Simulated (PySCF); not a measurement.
Geometries of 3 isomers of C3H8BFO, from PySCF, PBE0-D3(BJ)/def2-SVP geometry optimisation, gas phase. One conformer each, no zero-point energy, no frequencies.

Question: Which is lowest in electronic energy at this level?
A.
```xyz
14
angstrom
B      1.862   -0.381   -0.406
O      1.231   -0.159    0.758
C     -0.148    0.081    0.918
C     -0.542    1.387    0.264
C     -0.958   -1.119    0.481
F     -0.313    0.226    2.269
H      1.256   -0.390   -1.458
H      3.053   -0.572   -0.346
H      0.077    2.195    0.678
H     -1.598    1.607    0.472
H     -0.395    1.339   -0.823
H     -0.846   -1.293   -0.598
H     -0.611   -2.006    1.029
H     -2.021   -0.956    0.707
```
B.
```xyz
14
angstrom
B      2.100    0.654   -0.379
O      0.763    0.724   -0.466
C     -0.105   -0.201    0.167
C     -0.873   -0.984   -0.874
C     -1.018    0.607    1.075
F     -1.874   -0.237    1.732
H      2.624   -0.230    0.269
H      2.731    1.498   -0.970
H      0.487   -0.891    0.795
H     -0.196   -1.610   -1.472
H     -1.610   -1.632   -0.381
H     -1.403   -0.298   -1.552
H     -0.420    1.165    1.815
H     -1.603    1.327    0.477
```
C.
```xyz
14
angstrom
C     -2.037   -0.111    0.746
C     -1.353    0.140   -0.591
B      0.213    0.172   -0.556
F      0.897    0.411   -1.684
O      0.894   -0.041    0.586
C      2.298   -0.017    0.674
H     -1.722   -1.071    1.181
H     -1.778    0.668    1.479
H     -3.134   -0.130    0.651
H     -1.645   -0.624   -1.336
H     -1.691    1.092   -1.040
H      2.776   -0.009   -0.317
H      2.618    0.879    1.229
H      2.635   -0.904    1.231
```

Answer: C. That is `CCB(F)OC`, 49.7 kcal/mol below the next.

```json
{"SMILES": "CCB(F)OC", "atoms numbered as above": "[CH3:1][CH2:2][B:3]([F:4])[O:5][CH3:6]", "E (Eh)": "-318.58082", "relative (kcal/mol)": "0.0", "relative (kJ/mol)": "0.0", "dipole (D)": "0.98"}
{"SMILES": "BOC(C)(C)F", "atoms numbered as above": "[BH2:1][O:2][C:3]([CH3:4])([CH3:5])[F:6]", "E (Eh)": "-318.50155", "relative (kcal/mol)": "49.7", "relative (kJ/mol)": "208.1", "dipole (D)": "2.29"}
{"SMILES": "BO[C@H](C)CF", "atoms numbered as above": "[BH2:1][O:2][C@H:3]([CH3:4])[CH2:5][F:6]", "E (Eh)": "-318.48392", "relative (kcal/mol)": "60.8", "relative (kJ/mol)": "254.4", "dipole (D)": "0.35"}
```

As drawn, the lowest has a B–F bond, which the highest lacks.

Cost: 3 timed runs behind this (PBE0-D3(BJ)/def2-SVP geometry optimisation; inputs of 14 atoms) took 1.8 to 2.2 min of wall time each, on one thread (processor not recorded).
